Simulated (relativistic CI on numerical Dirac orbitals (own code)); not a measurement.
## One change at a time: Ts71+

Base calculation: Dirac-Coulomb-Breit CI, separate exchange-only KLI orbitals for each configuration, model QED, unscaled Slater integrals.

CI space (outside the closed core [Ar] 3d10): 4s²4p⁶4d¹⁰, 4s²4p⁶4d⁹4f, 4s²4p⁵4d¹⁰4f, 4s²4p⁶4d⁹5s, 4s4p⁶4d¹⁰4f, 4s²4p⁶4d⁹5p, 4s²4p⁶4d⁹5d, 4s²4p⁵4d¹⁰5s, 4p⁶4d¹⁰4f², 4p⁶4d⁹4f³, 4p⁵4d¹⁰4f³, 4p⁶4d⁹4f²5s, 4p⁶4d⁹4f²5p, 4p⁶4d⁹4f²5d. Double excitations out of closed p, d and f shells are left out; levels of such configurations are missing from the list, as are those of other unlisted configurations, and high levels can miss mixing partners. These lack a partner that the ground configuration has and come out too high: 4s²4p⁵4d¹⁰5s.

Variants: (1) QED terms removed. Shifts of the energy above 4s²4p⁶4d¹⁰ ¹S0, in eV, for the lowest level and the first level of each name with at least 55 % of one term (blank where a level changes its place among those of its configuration and J or its character, or is not in the variant):

```tsv
Level	Base	Δ(1)
4s²4p⁶4d¹⁰ ¹S0	0.00	0.00
4s²4p⁶4d⁹4f ³P°0	400.69	+0.50
4s²4p⁶4d⁹4f ³P°1	408.43	+0.49
4s²4p⁶4d⁹4f ³H°6	469.45	+0.31
4s²4p⁶4d⁹4f ³F°4	479.65	+0.32
4s²4p⁶4d⁹4f ³G°5	482.89	+0.31
4s²4p⁶4d⁹4f ³H°4	598.00	+0.20
4s²4p⁶4d⁹4f ³G°3	612.53	+0.20
4s²4p⁶4d⁹4f ¹P°1	653.10	+0.22
4s²4p⁵4d¹⁰4f ³D1	983.23	+2.48
4s²4p⁵4d¹⁰4f ³G5	1047.26	+2.30
4s²4p⁵4d¹⁰4f ³F4	1059.96	+2.30
4s²4p⁵4d¹⁰4f ¹D2	1061.03	+2.30
4s²4p⁶4d⁹5s ³D3	1331.50	-3.66
4s²4p⁶4d⁹5s ¹D2	1334.29	-3.66
4s²4p⁶4d⁹5s ³D1	1519.10	-3.95
4s²4p⁶4d⁹5s ³D2	1520.70	-3.95
4s²4p⁶4d⁹5p ³F°2	1640.45	-1.34
4s²4p⁵4d¹⁰5s ³P°2	1903.55	-1.60
4s²4p⁵4d¹⁰5s ¹P°1	1906.04	-1.57
4s²4p⁶4d⁹5p ³F°4	1937.67	-0.93
4s²4p⁶4d⁹5p ³D°3	1943.45	-0.93
```

At this charge energies of transitions that change n are usually good to better than 1 %, and those within a shell (Δn = 0) to a few per cent.

Ionisation energy from the two ground configurations alone: base 5525.54 eV.

LS names give the leading component of a level, which can be under half, so a name can repeat, a term be missing and a line seem to break the LS rules.

Timing: of two timed runs behind this, the shorter needed 1 s of wall time and the longer 1.6 s, on one thread of Intel Xeon 6975P-C (Granite Rapids). The hosts were shared, so the times are rough.
